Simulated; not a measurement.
Valence configurations of Es II (all share [Rn]). All-electron calculation, Dirac Kohn-Sham, PBE, spin-unpolarised, spherical densities, finite nucleus; open shells are shared between the two j in proportion to 2j + 1; Fermi nuclear charge, rms radius 5.85 fm (estimated from 0.836 A^(1/3) + 0.57 fm). Program: a radial shooting solver on a logarithmic mesh with Libxc functionals. Energies are relative to 5f11 7s1; eigenvalues in eV.

valence,E (eV),e(5f5/2),e(5f7/2),e(6d3/2),e(6d5/2),e(7p1/2)
5f11 7s1,0.000,-12.123,-10.337,-,-,-
5f12,0.141,-7.271,-5.591,-,-,-
5f11.5 6d0.5,1.307,-9.205,-7.474,-5.532,-5.051,-
5f10.5 6d0.5 7s1,2.730,-14.312,-12.475,-7.461,-6.780,-
5f11 6d1,3.132,-11.213,-9.431,-6.185,-5.629,-
5f11 7p1,4.264,-13.763,-11.973,-,-,-6.872
5f10 6d1 7s1,6.218,-16.522,-14.634,-8.147,-7.388,-
5f10 7s1 7p1,8.622,-19.456,-17.560,-,-,-7.781
5f9 6d2 7s1,15.566,-21.004,-19.016,-9.445,-8.530,-
5f9 7s1 7p2,23.270,-27.181,-25.176,-,-,-9.383

NIST lists [Rn] 5f11 7s1 as the ground configuration; this level of theory agrees among the configurations tried. The energies are those of spherical spin-averaged densities, not of single terms.

Time and hardware: 10 timed runs behind this needed 0.19 to 0.22 s of wall time each (median 0.21 s), on one thread (processor not recorded).
